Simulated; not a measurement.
A set of 12 reactions (ligand exchange), with CCSD(T)/CBS values in kJ/mol:

| reaction | ΔE |
| --- | --- |
| `C[Si](C)(N)Cl` + HCl → `C[Si](C)(Cl)Cl` + NH₃ | -43.5 |
| `[CH3][Ga]([SiH3])[Cl]` + H–F → `[F][Ga]([SiH3])[Cl]` + CH₄ | -98.3 |
| `F[SiH2][NH][GeH3]` + `OC(O)F` → `OC(F)O[SiH2]F` + `[NH2][GeH3]` | -24.8 |
| `C[Si](C)(N)Cl` + H–F → `C[Si](C)(N)F` + HCl | -40.1 |
| `[CH3][Ga]([SiH3])[Cl]` + `N=CCl` → `[SiH3]/N=C/Cl` + `[CH3][GaH][Cl]` | -22.7 |
| `[F][Sn]([F])([F])[c]1ccccc1` + `O[SiH3]` → `[F][Sn]([F])([F])[O][SiH3]` + `c1ccccc1` | -22.0 |
| `C[Si](C)(N)Cl` + H₂S → `C[Si](N)(S)Cl` + CH₄ | -64.4 |
| `FC(F)(F)C[O][AlH2]` + `NCS` → `[AlH2][NH]CS` + `OCC(F)(F)F` | 33.8 |
| `[CH3][W]([CH3])(=[O])=[S]` + H–F → `[CH3][W](=[O])([F])=[S]` + CH₄ | -142.8 |
| `[CH3][Ga]([SiH3])[Cl]` + `[OH][Ga]([Br])[Br]` → `[SiH3][O][Ga]([Br])[Br]` + `[CH3][GaH][Cl]` | -76.2 |
| `F[SiH2][NH][GeH3]` + `NC=O` → `O=C[NH][GeH3]` + `N[SiH2]F` | -8.0 |
| `[F][Ge]([F])([SiH3])[SiH3]` + H–F → `[F][Ge]([F])([F])[SiH3]` + SiH₄ | -59.3 |

Isolated molecules relaxed with PBE0-D4/def2-TZVP; ΔE leaves out vibrations. CCSD(T)/CBS is the MP2 limit (def2-TZVPP, def2-QZVPP) plus CCSD(T) − MP2 in def2-TZVPP, frozen cores. This one scheme is used for every species. Functionals use def2-TZVPP. B3LYP here is the variant with VWN-RPA as its local correlation; programs differ in this. Elements past krypton have def2 core potentials. For Br, Ga, Ge, Sn, W outer-core shells are correlated without core-valence functions, which leaves a few kJ/mol of doubt a bond. Scalar relativity is left out up to krypton. Each species was taken in one conformer, which may not be the lowest. Close contacts that the SMILES don't draw, and that count in the energies: Al···F 2.25 Å in `FC(F)(F)C[O][AlH2]`.

Give the mean, mean absolute and largest difference (level minus CCSD(T)/CBS, kJ/mol) for: PBE-D4, r2SCAN-D4, PBE0-D4, ωB97M-V, B2PLYP, PBE, r2SCAN, PBE0, B3LYP, HF/def2-TZVPP, CCSD/def2-TZVPP, CCSD(T)/def2-TZVPP, MP2/def2-QZVPP, SCS-MP2/def2-QZVPP. (Estimate.)

The calculation gave: 
```tsv
level	mean	mean absolute	largest
PBE-D4	3.3	8.3	25.7
r2SCAN-D4	-3.8	5.4	-19.5
PBE0-D4	2.7	5.6	15.2
ωB97M-V	-3.0	4.2	-12.9
B2PLYP	-5.8	6.1	-17.2
PBE	1.4	7.8	26.8
r2SCAN	-4.4	5.7	-20.9
PBE0	1.0	5.1	16.1
B3LYP	-6.2	7.5	-23.4
HF/def2-TZVPP	-14.3	15.7	-34.8
CCSD/def2-TZVPP	-2.1	3.9	-11.1
CCSD(T)/def2-TZVPP	-1.0	2.8	-8.6
MP2/def2-QZVPP	-1.4	4.0	-9.8
SCS-MP2/def2-QZVPP	-4.8	4.9	-14.6
```

The largest T1 diagnostic in the set is 0.023, for `[CH3][W]([CH3])(=[O])=[S]` (customary mark 0.02).

CCSD(T)/CBS is a level of theory with its own doubt, and the functionals carry their triple-zeta basis error, so these figures describe this set and don't rank the functionals.

Wall-clock times of runs on species here (2 to 15 atoms): PBE-D4/def2-TZVPP single point (36 runs), 0.2 to 9 s each on 2 to 8 threads, plus one NVIDIA H100 GPU for one of the runs; CCSD(T)/def2-QZVPP single point (6 runs), 0.75 to 12 s each on 2 threads; MP2/def2-QZVPP single point (28 runs), 3.6 to 39 s each on 2 to 8 threads, plus one NVIDIA H100 GPU for 3 of the runs; PBE0-D4/def2-TZVP vibrational analysis (32 runs), 1.2 s to 5.7 min each on 2 to 8 threads, plus one NVIDIA H100 GPU for 2 of the runs. They ran on various AMD EPYC, Arm Neoverse and Intel Xeon processors (where recorded). Some hosts and some GPUs were shared with other jobs. The program was a development build.
